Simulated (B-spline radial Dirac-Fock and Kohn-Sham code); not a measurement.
# Diagram lines of Fr³⁷⁺

System: francium as Fr³⁷⁺, configuration 1s2 2s2 2p6 3s2 3p6 3d10 4s2 4p6 4d10 4f4.

Input of the calculation (task.json; shells as n, l, electrons):

```json
{"items": [{
  "Z": 87,
  "q": 37,
  "cfg": [[1, 0, 2], [2, 0, 2], [2, 1, 6], [3, 0, 2], [3, 1, 6], [3, 2, 10], [4, 0, 2], [4, 1, 6], [4, 2, 10], [4, 3, 4]],
  "A": 223,
  "rrms": 5.6951,
  "do": ["binding"]
}]}
```

Command: `python xray_run.py task.json out`

The computed values come from a radial B-spline solver: relaxed Dirac-Fock hole states (ΔSCF) with Breit and QED corrections and a finite nucleus. A line energy is the difference of two single-hole energies; the list is a selection of electric-dipole transitions between resolved j subshells. Correlation and solid-state effects are left out.

```csv
line,energy (eV),wavelength (Å)
Kβ2' (K-N3),100464.9,0.12341
Kβ2'' (K-N2),100272.1,0.12365
Kβ1 (K-M3),97489.8,0.12718
Kβ3 (K-M2),96823.7,0.12805
Kα1 (K-L3),86101.4,0.14400
Kα2 (K-L2),83226.3,0.14897
Lγ3 (L1-N3),17978.2,0.68963
Lγ2 (L1-N2),17785.4,0.69711
Lγ1 (L2-N4),17478.0,0.70937
Lγ5 (L2-N1),16897.4,0.73375
Lβ3 (L1-M3),15003.2,0.82638
Lβ1 (L2-M4),14788.0,0.83841
```
